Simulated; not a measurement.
`CC1(O)[SiH2]S1` → `[CH2]` (triplet) + `OC1[SiH2]S1` at 600 K and 1 bar (formal loss of a carbene).

Isolated molecules relaxed with PBE0-D4/def2-TZVP; ΔE leaves out vibrations. CCSD(T)/CBS is the MP2 limit (def2-TZVPP, def2-QZVPP) plus CCSD(T) − MP2 in def2-TZVPP, frozen cores. This one scheme is used for every species. Triplets are unrestricted, without spin–orbit coupling. Each species was taken in one conformer, which may not be the lowest.

```tsv
species	CCSD(T)/CBS energy (Eh)	H − E (kJ/mol)	S (J/(mol·K))
`CC1(O)[SiH2]S1`	-841.73235	265.5	428.9
`[CH2]` (triplet)	-39.09499	66.5	220.8
`OC1[SiH2]S1`	-802.46523	178.8	376.2
```

H − E and S are ideal-gas, rigid-rotor, harmonic terms from PBE0-D4/def2-TZVP, for one conformer and one mirror image of each species, with the whole ground term of open shells counted as degenerate. 1 Eh = 2625.50 kJ/mol, R = 8.31446 J/(mol·K).

Question: By hand: ΔE, ΔH, ΔS and ΔG.

Answer: ΔE = (-39.09499) + (-802.46523) − (-841.73235) = 0.17213 Eh = 451.9 kJ/mol. Δ(H − E) = 66.5 + 178.8 − 265.5 = -20.2, so ΔH = 431.7 kJ/mol. ΔS = 220.8 + 376.2 − 428.9 = 168.1 J/(mol·K). ΔG = 431.7 − 600 × (168.1)/1000 = 330.8 kJ/mol.

Question: By hand: the equilibrium constant, and the temperature at which ΔG would vanish if ΔH and ΔS stayed fixed.

Answer: log₁₀ K = −ΔG/(RT ln 10) = -28.8. ΔG = 0 at ΔH/ΔS = 2568 K, far beyond where these terms or the molecules hold.

The number of gas molecules changes by +1, which sets the sign of ΔS. A doubt of 5 kJ/mol in ΔE shifts log₁₀ K by 0.4 here. Other conformers and mirror images would add mixing entropy, several J/(mol·K) or more a flexible species. A triplet takes part, so the spin changes. These are equilibria of isolated gas molecules and say nothing of rates. Largest T1 diagnostic: 0.013 (customary marks: 0.02 for closed shells, 0.045 for open ones).

Wall-clock times of runs on species here (3 to 11 atoms): PBE0-D4/def2-TZVPP single point (3 runs), 0.5 to 3.4 s each; MP2/def2-QZVPP single point (2 runs), 19 to 20 s each; PBE0-D4/def2-TZVP relaxation (3 runs), 2.4 to 35 s each; PBE0-D4/def2-TZVP vibrational analysis (3 runs), 1.9 s to 2.3 min each. They ran on 2 to 4 threads of various AMD EPYC and Arm Neoverse processors. The hosts were shared, so the times are rough. The program was a development build.
